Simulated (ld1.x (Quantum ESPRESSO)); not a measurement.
**ruthenium (Ru) PAW: all-electron and pseudo phase curves**

- Element: Ru
- Generator: ld1.x (Quantum ESPRESSO) 7.5
- Type: PAW
- Functional: LDA (PZ)
- Relativity: fully relativistic
- Frozen core: [Ar] 3d10
- Valence charge: 16
- Reference configuration: 4s2 4p6 4d6 5s0 5p0 (charge +2)
- Partial waves: 4s (bound): rcut 1.50, rcutus 1.80 bohr; 5s (bound, empty): rcut 1.50, rcutus 1.80 bohr; 4p (bound): rcut 1.65, rcutus 2.20 bohr; 5p (bound, empty): rcut 1.65, rcutus 2.20 bohr; 4d (bound): rcut 1.80, rcutus 2.20 bohr; 4d channel at -0.1 Ry: rcut 1.80, rcutus 2.20 bohr; 4f channel at -0.2 Ry: rcut 1.80, rcutus 2.30 bohr; 4f channel at 0.35 Ry: rcut 1.80, rcutus 2.30 bohr
- Local potential: all-electron potential smoothed inside 1.50 bohr (lloc = -1)
- Core correction: a·sin(br)/r model core, default radius (ld1.x builds one for every PAW set, though the input has nlcc=.false.)
- Augmentation charge: BESSEL, radius 1.25 bohr

Open shells are filled in proportion to 2j + 1 (rel_dist='average').

The phase is arctan(r·u′/u) with u = r·R(r), unwrapped; energies in Ry, scanned from -9 to 5 Ry. A pole is an energy at which the radial function vanishes at the test radius. The pseudo phase is shifted by a multiple of π to meet the all-electron one at the reference energy, and phase errors are pseudo minus all-electron; the curves can meet again beyond the range given. Levels narrower than the energy grid can be missing from the lists of poles.

```json
{"channel": "s", "radius (bohr)": "2.52", "reference energy (Ry)": "-1.43", "poles, all-electron": "-7.07, 1.30", "poles, pseudo": "-7.07, 1.31", "unbroken range about the reference energy with phases within 0.05 rad": "the whole range", "phase error 1 Ry above the reference energy (rad)": "+0.000"}
{"channel": "p1/2", "radius (bohr)": "2.52", "reference energy (Ry)": "-1.02", "poles, all-electron": "-5.00, 2.49", "poles, pseudo": "-5.00, 2.16", "unbroken range about the reference energy with phases within 0.05 rad": "below 3.1", "phase error 1 Ry above the reference energy (rad)": "-0.010"}
{"channel": "p3/2", "radius (bohr)": "2.52", "reference energy (Ry)": "-0.99", "poles, all-electron": "-4.73, 2.70", "poles, pseudo": "-4.73, 2.31", "unbroken range about the reference energy with phases within 0.05 rad": "below 3.1", "phase error 1 Ry above the reference energy (rad)": "-0.011"}
{"channel": "d3/2", "radius (bohr)": "2.52", "reference energy (Ry)": "-1.81", "poles, all-electron": "-1.44, 4.99", "poles, pseudo": "-0.58", "unbroken range about the reference energy with phases within 0.05 rad": "-1.8 to -1.7", "phase error 1 Ry above the reference energy (rad)": "+0.537"}
{"channel": "d5/2", "radius (bohr)": "2.52", "reference energy (Ry)": "-1.78", "poles, all-electron": "-1.40", "poles, pseudo": "-0.79", "unbroken range about the reference energy with phases within 0.05 rad": "-1.8 to -1.6", "phase error 1 Ry above the reference energy (rad)": "+0.179"}
{"channel": "f5/2", "radius (bohr)": "2.52", "reference energy (Ry)": "-0.20", "poles, all-electron": "2.05", "poles, pseudo": "2.02, 3.64", "unbroken range about the reference energy with phases within 0.05 rad": "below 2.6", "phase error 1 Ry above the reference energy (rad)": "-0.000"}
{"channel": "f7/2", "radius (bohr)": "2.52", "reference energy (Ry)": "-0.20", "poles, all-electron": "2.05", "poles, pseudo": "2.02, 3.64", "unbroken range about the reference energy with phases within 0.05 rad": "below 2.6", "phase error 1 Ry above the reference energy (rad)": "-0.000"}
```

The ghost test of this file was not conclusive.

Phases in the f5/2 channel:

| E (Ry) | all-electron | pseudo |
| --- | --- | --- |
| -9.00 | 1.437 | 1.437 |
| -8.76 | 1.435 | 1.435 |
| -8.52 | 1.433 | 1.434 |
| -8.28 | 1.431 | 1.431 |
| -8.04 | 1.429 | 1.429 |
| -7.80 | 1.427 | 1.427 |
| -7.56 | 1.425 | 1.425 |
| -7.32 | 1.422 | 1.423 |
| -7.08 | 1.420 | 1.420 |
| -6.84 | 1.417 | 1.417 |
| -6.60 | 1.414 | 1.415 |
| -6.36 | 1.411 | 1.412 |
| -6.12 | 1.408 | 1.408 |
| -5.88 | 1.405 | 1.405 |
| -5.64 | 1.401 | 1.401 |
| -5.40 | 1.398 | 1.398 |
| -5.16 | 1.394 | 1.394 |
| -4.92 | 1.389 | 1.389 |
| -4.68 | 1.385 | 1.385 |
| -4.44 | 1.379 | 1.380 |
| -4.20 | 1.374 | 1.374 |
| -3.96 | 1.368 | 1.368 |
| -3.72 | 1.362 | 1.362 |
| -3.48 | 1.354 | 1.354 |
| -3.24 | 1.346 | 1.347 |
| -3.00 | 1.337 | 1.338 |
| -2.76 | 1.328 | 1.328 |
| -2.52 | 1.316 | 1.316 |
| -2.28 | 1.303 | 1.303 |
| -2.04 | 1.288 | 1.288 |
| -1.80 | 1.270 | 1.270 |
| -1.56 | 1.249 | 1.249 |
| -1.32 | 1.222 | 1.222 |
| -1.08 | 1.189 | 1.189 |
| -0.84 | 1.145 | 1.145 |
| -0.60 | 1.084 | 1.084 |
| -0.36 | 0.997 | 0.997 |
| -0.12 | 0.857 | 0.857 |
| 0.12 | 0.615 | 0.615 |
| 0.36 | 0.173 | 0.173 |
| 0.60 | -0.446 | -0.446 |
| 0.84 | -0.923 | -0.923 |
| 1.08 | -1.189 | -1.189 |
| 1.32 | -1.342 | -1.343 |
| 1.56 | -1.441 | -1.443 |
| 1.80 | -1.512 | -1.516 |
| 2.04 | -1.569 | -1.575 |
| 2.28 | -1.617 | -1.631 |
| 2.52 | -1.662 | -1.692 |
| 2.76 | -1.708 | -1.782 |
| 3.00 | -1.758 | -2.032 |
| 3.24 | -1.819 | -4.074 |
| 3.48 | -1.900 | -4.624 |
| 3.72 | -2.021 | -4.742 |
| 3.96 | -2.227 | -4.809 |
| 4.20 | -2.627 | -4.863 |
| 4.44 | -3.300 | -4.915 |
| 4.68 | -3.877 | -4.974 |
| 4.92 | -4.179 | -5.046 |

Timing: the run behind this needed 12 s of wall time on one thread (processor not recorded).
